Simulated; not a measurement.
The fluorine ion F3+, 6 electrons, occupied as [He] 2s2 2p1 3s1 (not the ground configuration). Calculated with a radial shooting solver on a logarithmic mesh with Libxc functionals: scalar-relativistic Kohn-Sham, PBEsol, spin-polarised, spherical densities, finite nucleus; open shells are filled with parallel spins first; Fermi nuclear charge, rms radius 2.8976 fm.

Radial electron density D(r) = 4 pi r^2 rho(r):

r (bohr),D(r) (e/bohr),spin D(r)
0.01747,1.304,0.00835
0.01954,1.571,0.0101
0.02186,1.884,0.0121
0.02465,2.277,0.0146
0.02757,2.701,0.0174
0.03083,3.185,0.0205
0.03477,3.771,0.0244
0.03889,4.380,0.0285
0.04349,5.042,0.0331
0.04865,5.748,0.0381
0.05485,6.536,0.0439
0.06135,7.276,0.0499
0.06862,7.990,0.0563
0.07737,8.685,0.0638
0.08654,9.224,0.0717
0.0968,9.611,0.0809
0.1083,9.805,0.0919
0.1221,9.757,0.107
0.1365,9.454,0.126
0.1527,8.899,0.153
0.1722,8.058,0.192
0.1926,7.100,0.243
0.2154,6.058,0.311
0.241,5.031,0.399
0.2717,4.064,0.519
0.3039,3.382,0.654
0.3399,2.971,0.809
0.3832,2.847,0.987
0.4286,2.987,1.15
0.4794,3.285,1.29
0.5363,3.624,1.38
0.6046,3.895,1.40
0.6763,3.954,1.34
0.7564,3.772,1.20
0.8529,3.320,0.994
0.954,2.733,0.777
1.067,2.096,0.582
1.193,1.519,0.448
1.346,1.057,0.392
1.505,0.7995,0.416
1.684,0.6828,0.484
1.898,0.6445,0.559
2.123,0.6179,0.584
2.375,0.5545,0.543
2.656,0.4459,0.443
2.995,0.3054,0.305
3.35,0.1855,0.185
3.747,0.09723,0.0972
4.224,0.04076,0.0408
4.725,0.01505,0.0150
5.285,0.004544,0.00454
5.911,0.001100,0.00110
6.665,0.0001836,0.000184

D(r) has 2 maxima, at r = 0.113, 0.660 bohr, and minima at 0.377 bohr, inside which lie 2.13 electrons.

Cost: the calculation behind this took 0.08 s (wall time) on one thread (processor not recorded).
